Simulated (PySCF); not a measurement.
Isomers of C7H10O2, mass 126.068 u with the commonest isotopes. Computed with PBE0/pcSseg-1 in PySCF (dipole) on a GFN2-xTB geometry, gas phase. One conformer each, none proved a minimum here; rigid rotors.

Question: Order these by rotational constant B, largest first.
A. `[CH3:1][C:2]1=[CH:3][C@@:4]([CH3:5])([C:6](=[O:7])[OH:8])[CH2:9]1` with C3–C4–C6–O7 92°, C4–C6–O8–H 177°
B. `[CH2:1]=[C:2]([CH3:3])[C@@H:4]1[CH2:5][C@H:6]1[C:7](=[O:8])[OH:9]` with C1–C2–C4–C5 32°, C5–C6–C7–O8 31°, C6–C7–O9–H 180°
C. `[CH2:1]=[C:2]([CH2:3][CH3:4])[C@H:5]1[CH2:6][O:7][C:8]1=[O:9]` with C1–C2–C3–C4 -102°, C1–C2–C5–C6 77°
D. `[CH3:1]/[CH:2]=[C:3]([CH3:4])/[CH:5]=[CH:6]\[C:7](=[O:8])[OH:9]` with C2–C3–C5–C6 -160°, C5–C6–C7–O8 -135°, C6–C7–O9–H 178°
E. `[CH2:1]=[CH:2][C@@H:3]1[CH2:4][CH2:5][O:6][C:7](=[O:8])[CH2:9]1` with C1–C2–C3–C4 -123°, C2–C3–C4–C5 176°, C3–C4–C5–O6 54°, C4–C5–O6–C7 -27°, C5–O6–C7–O8 -174°
F. `[O:1]=[C:2]1[CH2:3][O:4][C@@H:5]1[CH:6]1[CH2:7][CH2:8][CH2:9]1` with O4–C5–C6–C7 65°, O1–C2–C3–O4 -178°, C2–C3–O4–C5 0°, C3–O4–C5–C6 119°, C5–C6–C7–C8 -135°
G. `C[C@H]1C[C@]2(COC2=O)C1`

Answer: C (1446 MHz), G (1354 MHz), A (1165 MHz), F (1131 MHz), E (1107 MHz), B (886.7 MHz), D (860.8 MHz).

Question: Order these by out-of-plane moment Σ m c² = (Ia + Ib − Ic)/2, largest first.
A. `C[C@H]1C[C@]2(COC2=O)C1`
B. `[CH2:1]=[CH:2][C@@H:3]1[CH2:4][CH2:5][O:6][C:7](=[O:8])[CH2:9]1` with C1–C2–C3–C4 -123°, C2–C3–C4–C5 176°, C3–C4–C5–O6 54°, C4–C5–O6–C7 -27°, C5–O6–C7–O8 -174°
C. `[O:1]=[C:2]1[CH2:3][O:4][C@@H:5]1[CH:6]1[CH2:7][CH2:8][CH2:9]1` with O4–C5–C6–C7 65°, O1–C2–C3–O4 -178°, C2–C3–O4–C5 0°, C3–O4–C5–C6 119°, C5–C6–C7–C8 -135°
D. `[CH2:1]=[C:2]([CH2:3][CH3:4])[C@H:5]1[CH2:6][O:7][C:8]1=[O:9]` with C1–C2–C3–C4 -102°, C1–C2–C5–C6 77°
E. `[CH3:1]/[CH:2]=[C:3]([CH3:4])/[CH:5]=[CH:6]\[C:7](=[O:8])[OH:9]` with C2–C3–C5–C6 -160°, C5–C6–C7–O8 -135°, C6–C7–O9–H 178°
F. `[CH2:1]=[C:2]([CH3:3])[C@@H:4]1[CH2:5][C@H:6]1[C:7](=[O:8])[OH:9]` with C1–C2–C4–C5 32°, C5–C6–C7–O8 31°, C6–C7–O9–H 180°
G. `[CH3:1][C:2]1=[CH:3][C@@:4]([CH3:5])([C:6](=[O:7])[OH:8])[CH2:9]1` with C3–C4–C6–O7 92°, C4–C6–O8–H 177°

Answer: F (70.60 u·Å²), D (69.78 u·Å²), G (58.43 u·Å²), C (55.43 u·Å²), A (43.07 u·Å²), E (36.40 u·Å²), B (19.15 u·Å²).

Question: Order these by rotational constant A, smallest first.
A. `C[C@H]1C[C@]2(COC2=O)C1`
B. `[CH3:1]/[CH:2]=[C:3]([CH3:4])/[CH:5]=[CH:6]\[C:7](=[O:8])[OH:9]` with C2–C3–C5–C6 -160°, C5–C6–C7–O8 -135°, C6–C7–O9–H 178°
C. `[O:1]=[C:2]1[CH2:3][O:4][C@@H:5]1[CH:6]1[CH2:7][CH2:8][CH2:9]1` with O4–C5–C6–C7 65°, O1–C2–C3–O4 -178°, C2–C3–O4–C5 0°, C3–O4–C5–C6 119°, C5–C6–C7–C8 -135°
D. `[CH2:1]=[C:2]([CH3:3])[C@@H:4]1[CH2:5][C@H:6]1[C:7](=[O:8])[OH:9]` with C1–C2–C4–C5 32°, C5–C6–C7–O8 31°, C6–C7–O9–H 180°
E. `[CH2:1]=[C:2]([CH2:3][CH3:4])[C@H:5]1[CH2:6][O:7][C:8]1=[O:9]` with C1–C2–C3–C4 -102°, C1–C2–C5–C6 77°
F. `[CH2:1]=[CH:2][C@@H:3]1[CH2:4][CH2:5][O:6][C:7](=[O:8])[CH2:9]1` with C1–C2–C3–C4 -123°, C2–C3–C4–C5 176°, C3–C4–C5–O6 54°, C4–C5–O6–C7 -27°, C5–O6–C7–O8 -174°
G. `[CH3:1][C:2]1=[CH:3][C@@:4]([CH3:5])([C:6](=[O:7])[OH:8])[CH2:9]1` with C3–C4–C6–O7 92°, C4–C6–O8–H 177°

Answer: E (2269 MHz), G (2915 MHz), A (2989 MHz), F (3118 MHz), D (3201 MHz), C (3331 MHz), B (3824 MHz).

| SMILES | point group | Ia (u·Å²) | Ib (u·Å²) | Ic (u·Å²) | κ | μa (D) | μb (D) | μc (D) |
| --- | --- | --- | --- | --- | --- | --- | --- | --- |
| CC1=C[C@@](C)(C(=O)O)C1 | C1 | 173.35 | 433.68 | 490.18 | -0.86 | 0.58 | 1.28 | 0.67 |
| O=C1CO[C@@H]1C1CCC1 | C1 | 151.73 | 446.99 | 487.87 | -0.92 | 0.87 | 0.72 | 0.01 |
| C=C[C@@H]1CCOC(=O)C1 | C1 | 162.10 | 456.48 | 580.29 | -0.79 | 4.11 | 2.51 | 0.19 |
| C/C=C(C)/C=C\C(=O)O | C1 | 132.16 | 587.09 | 646.44 | -0.95 | 2.78 | 0.52 | 0.98 |
| C=C(CC)[C@H]1COC1=O | C1 | 222.69 | 349.59 | 432.71 | -0.50 | 2.43 | 2.79 | 0.79 |
| C=C(C)[C@@H]1C[C@H]1C(=O)O | C1 | 157.87 | 569.95 | 586.62 | -0.98 | 0.66 | 0.78 | 0.61 |
| C[C@H]1C[C@]2(COC2=O)C1 | Cs | 169.11 | 373.18 | 456.14 | -0.74 | 2.00 | 3.88 | 0.01 |

Cost: 7 timed runs behind this (PBE0/pcSseg-1 NMR shielding; inputs of 19 atoms) needed 31 to 47 s of wall time each (median 37 s), on one thread of Arm Neoverse V1 or Arm Neoverse V2 (where recorded). Some hosts were shared with other jobs, which can slow a run.
